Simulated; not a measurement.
Results of a calculation; reference values are marked as such.
Question: Rn II, configuration [Hg] 6p5. Level of theory: non-relativistic Kohn-Sham, AM05, spin-polarised, spherical densities, point nucleus; open shells are filled with parallel spins first (spin-orbit coupling, left out, can overturn this in heavy ions); relativity is left out, which matters for an element this heavy (a radial shooting solver on a logarithmic mesh with Libxc functionals). Some entries of the table are withheld. Estimate them.

| orbital | occ. | eigenvalue (eV) | <r> (bohr) |
|---|---|---|---|
| 1s up | 1 | -87218.65 | 0.01760 |
| 1s down | 1 | -87218.63 | 0.01760 |
| 2s up | 1 | -14882.88 | 0.07386 |
| 2s down | 1 | -14882.87 | 0.07386 |
| 2p up | 3 | -14363.18 | 0.06233 |
| 2p down | 3 | -14363.16 | 0.06233 |
| 3s up | 1 | -3638.430 | 0.1850 |
| 3s down | 1 | -3638.416 | 0.1850 |
| 3p up | 3 | -3387.826 | 0.1758 |
| 3p down | 3 | -3387.810 | 0.1758 |
| 3d up | 5 | -2919.110 | 0.1528 |
| 3d down | 5 | -2919.095 | 0.1528 |
| 4s up | 1 | -859.1300 | 0.4006 |
| 4s down | 1 | -859.1059 | 0.4006 |
| 4p up | 3 | -746.8373 | 0.4016 |
| 4p down | 3 | -746.8116 | 0.4016 |
| 4d up | 5 | -538.3764 | 0.4019 |
| 4d down | 5 | -538.3494 | 0.4019 |
| 4f up | 7 | -252.6859 | 0.3993 |
| 4f down | 7 | -252.6575 | 0.3993 |
| 5s up | 1 | -169.4041 | 0.8595 |
| 5s down | 1 | -169.3438 | 0.8594 |
| 5p up | 3 | (1) | 0.9088 |
| 5p down | 3 | (2) | 0.9085 |
| 5d up | 5 | -61.0986 | 1.062 |
| 5d down | 5 | -60.9861 | 1.060 |
| 6s up | 1 | -25.6581 | 2.061 |
| 6s down | 1 | -25.0409 | 2.060 |
| 6p up | 3 | -16.1785 | 2.394 |
| 6p down | 2 | -15.5603 | 2.405 |

Answer: 
(1) 5p up eigenvalue (eV): -129.0858
(2) 5p down eigenvalue (eV): -129.0209

Time and hardware: the run behind this needed 0.28 s on one thread (processor not recorded).
